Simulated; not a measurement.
Neutral selenium, configuration [Ar] 3d10 4s2 4p4. Method: scalar-relativistic Kohn-Sham, LDA (Slater exchange, VWN5 correlation), spin-polarised, spherical densities, point nucleus; open shells are filled with parallel spins first; computed with a radial shooting solver on a logarithmic mesh with Libxc functionals.

Radial electron density D(r) = 4 pi r^2 rho(r):

r (bohr)  D(r) (e/bohr)   spin D(r)
0.005079          7.025  -0.0000543
0.005819          8.695  -0.0000590
0.006666          10.68  -0.0000589
0.007638          13.02  -0.0000491
0.00875           15.71  -0.0000218
0.01002           18.76   0.0000357
0.01149           22.12    0.000144
0.01316           25.71    0.000333
0.01508           29.41    0.000650
0.01727           33.05     0.00117
0.01995           36.56     0.00204
0.02285           39.28     0.00332
0.02618           41.16     0.00523
0.03              41.98     0.00802
0.03437           41.67      0.0120
0.03937           40.33      0.0173
0.04511           38.31      0.0244
0.05168           36.17      0.0332
0.05921           34.65      0.0435
0.06784           34.45      0.0546
0.07772           36.01      0.0650
0.08904           39.26      0.0724
0.102             43.47      0.0743
0.1178            47.58      0.0675
0.135             49.55      0.0517
0.1546            48.55      0.0288
0.1772            44.40     0.00496
0.203             38.15     -0.0102
0.2325            31.80    -0.00624
0.2664            27.47      0.0230
0.3052            26.38      0.0740
0.3497            28.19       0.131
0.4006            31.10       0.169
0.459             32.84       0.167
0.5259            31.80       0.121
0.6025            27.79      0.0499
0.6958            21.52    -0.00579
0.7972            15.37     0.00861
0.9133            10.34       0.118
1.046             6.994       0.320
1.199             5.178       0.576
1.373             4.346       0.824
1.574             3.914       0.999
1.803             3.489        1.06
2.065             2.923       0.987
2.366             2.250       0.821
2.711             1.578       0.609
3.106             1.004       0.402
3.587            0.5556       0.226
4.11             0.2838       0.114
4.708            0.1284      0.0498
5.394           0.05077      0.0183
6.18            0.01724     0.00555
7.08           0.004932     0.00133
8.112          0.001165    0.000240

D(r) has 3 maxima, at r = 0.0310, 0.138, 0.470 bohr, and minima at 0.0647, 0.298 bohr, inside which lie 2.08, 11.01 electrons.

Run time: the run behind this took 0.17 s of wall time on one thread (processor not recorded).
